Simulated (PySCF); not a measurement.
`C=CC[Si]1(C#N)[SiH2]C[SiH2]1`: 4 charge schemes on one density

C5H11NSi3.
Geometry (GFN2-xTB, Å), atoms numbered from 1 in this order:
```xyz
20
C5H11NSi3 angstrom
C      2.490   -0.561   -1.710
C      2.129   -0.625   -0.440
C      1.808    0.552    0.403
Si    -0.105    0.741    0.544
C     -0.285    2.233    1.658
N     -0.437    3.147    2.335
Si    -1.440    0.718   -1.396
C     -2.366   -0.777   -0.595
Si    -1.456   -1.116    1.075
H      2.692   -1.442   -2.295
H      2.613    0.385   -2.213
H      2.012   -1.588    0.041
H      2.235    0.432    1.399
H      2.231    1.458   -0.034
H     -0.800    0.350   -2.664
H     -2.349    1.831   -1.688
H     -3.419   -0.548   -0.431
H     -2.367   -1.652   -1.244
H     -0.827   -2.444    1.084
H     -2.365   -1.081    2.224
```

Density: PBE0/pcSseg-1 (PySCF); schemes: Mulliken, IAO, Hirshfeld and ESP-fitted. Geometry: GFN2-xTB, one conformer, isolated molecule.

Which atoms carry the lowest charge in the Mulliken, IAO, Hirshfeld and ESP-fitted schemes?

The schemes don't all agree: Mulliken C8 (-0.868); IAO C8 (-0.810); Hirshfeld C8 (-0.249); ESP-fitted C1 (-0.537).

At which atom do the 4 schemes differ most?

At C8: from -0.868 (Mulliken) to -0.249 e (Hirshfeld), 0.619 e apart.

Do the Mulliken, IAO, Hirshfeld and ESP-fitted schemes agree on where the charge is highest?

All schemes pick atoms of one kind: Mulliken Si7 (+0.516); IAO Si7 (+0.473); Hirshfeld Si7 and Si9 (+0.257); ESP-fitted Si7 (+0.277).

What partial charge does each atom carry?

In e:

```json
{"atom": "C1", "environment": "terminal =CH2 carbon", "Mulliken": "-0.142", "IAO": "-0.330", "Hirshfeld": "-0.105", "ESP-fitted": "-0.537"}
{"atom": "C2", "environment": "alkene CH carbon", "Mulliken": "-0.269", "IAO": "-0.133", "Hirshfeld": "-0.041", "ESP-fitted": "+0.010"}
{"atom": "C3", "environment": "sp3 carbon bound to silicon", "Mulliken": "-0.449", "IAO": "-0.503", "Hirshfeld": "-0.148", "ESP-fitted": "-0.427"}
{"atom": "Si4", "environment": "four-coordinate silicon", "Mulliken": "+0.234", "IAO": "+0.452", "Hirshfeld": "+0.246", "ESP-fitted": "+0.191"}
{"atom": "C5", "environment": "cyano carbon", "Mulliken": "-0.186", "IAO": "-0.138", "Hirshfeld": "-0.045", "ESP-fitted": "+0.167"}
{"atom": "N6", "environment": "cyano nitrogen", "Mulliken": "-0.209", "IAO": "-0.206", "Hirshfeld": "-0.209", "ESP-fitted": "-0.394"}
{"atom": "Si7", "environment": "SiH2 silicon", "Mulliken": "+0.516", "IAO": "+0.473", "Hirshfeld": "+0.257", "ESP-fitted": "+0.277"}
{"atom": "C8", "environment": "sp3 carbon bound to silicon", "Mulliken": "-0.868", "IAO": "-0.810", "Hirshfeld": "-0.249", "ESP-fitted": "-0.354"}
{"atom": "Si9", "environment": "SiH2 silicon", "Mulliken": "+0.500", "IAO": "+0.468", "Hirshfeld": "+0.257", "ESP-fitted": "+0.261"}
{"atom": "H10", "environment": "vinylic hydrogen", "Mulliken": "+0.120", "IAO": "+0.154", "Hirshfeld": "+0.048", "ESP-fitted": "+0.201"}
{"atom": "H11", "environment": "vinylic hydrogen", "Mulliken": "+0.110", "IAO": "+0.144", "Hirshfeld": "+0.045", "ESP-fitted": "+0.215"}
{"atom": "H12", "environment": "vinylic hydrogen", "Mulliken": "+0.120", "IAO": "+0.144", "Hirshfeld": "+0.044", "ESP-fitted": "+0.120"}
{"atom": "H13", "environment": "methylene hydrogen", "Mulliken": "+0.168", "IAO": "+0.165", "Hirshfeld": "+0.050", "ESP-fitted": "+0.164"}
{"atom": "H14", "environment": "methylene hydrogen", "Mulliken": "+0.159", "IAO": "+0.160", "Hirshfeld": "+0.049", "ESP-fitted": "+0.180"}
{"atom": "H15", "environment": "Si–H hydrogen", "Mulliken": "-0.044", "IAO": "-0.093", "Hirshfeld": "-0.071", "ESP-fitted": "-0.063"}
{"atom": "H16", "environment": "Si–H hydrogen", "Mulliken": "-0.037", "IAO": "-0.092", "Hirshfeld": "-0.068", "ESP-fitted": "-0.075"}
{"atom": "H17", "environment": "methylene hydrogen", "Mulliken": "+0.182", "IAO": "+0.168", "Hirshfeld": "+0.041", "ESP-fitted": "+0.106"}
{"atom": "H18", "environment": "methylene hydrogen", "Mulliken": "+0.178", "IAO": "+0.166", "Hirshfeld": "+0.039", "ESP-fitted": "+0.096"}
{"atom": "H19", "environment": "Si–H hydrogen", "Mulliken": "-0.050", "IAO": "-0.098", "Hirshfeld": "-0.071", "ESP-fitted": "-0.070"}
{"atom": "H20", "environment": "Si–H hydrogen", "Mulliken": "-0.034", "IAO": "-0.090", "Hirshfeld": "-0.067", "ESP-fitted": "-0.069"}
```

Mean size of the charges over all atoms: IAO 0.249 e, Mulliken 0.229 e, ESP-fitted 0.199 e, Hirshfeld 0.107 e. Each set sums to the total charge, 0, to within 0.001 e. The Hirshfeld scheme divides the density at each point in proportion to the densities of the neutral, spherically averaged free atoms. The IAO scheme counts the electrons in orthogonalised intrinsic atomic orbitals, a minimal basis polarised so that it spans the occupied orbitals exactly.

Sum the charges by element, for elements with more than one atom.

```tsv
element	atoms	Mulliken	IAO	Hirshfeld	ESP-fitted
C	5	-1.913	-1.915	-0.589	-1.141
Si	3	+1.250	+1.393	+0.759	+0.729
H	11	+0.873	+0.728	+0.038	+0.806
```

How closely do the schemes follow one another over all atoms?

Correlation coefficient and root-mean-square difference: Mulliken with IAO 0.97, 0.080 e; IAO with Hirshfeld 0.94, 0.192 e; Mulliken with Hirshfeld 0.89, 0.195 e; IAO with ESP-fitted 0.84, 0.169 e; Hirshfeld with ESP-fitted 0.82, 0.151 e; Mulliken with ESP-fitted 0.75, 0.201 e.

How many electrons does the Mulliken scheme count on Si7?

Z − q = 14 − (+0.516) = 13.484.

These values come from a run that also computed NMR shieldings. Time: 60 s of wall time; peak memory 0.96 GiB. Hardware: Arm Neoverse V2, one thread, shared host with 192 logical CPUs at a one-minute load of 386.
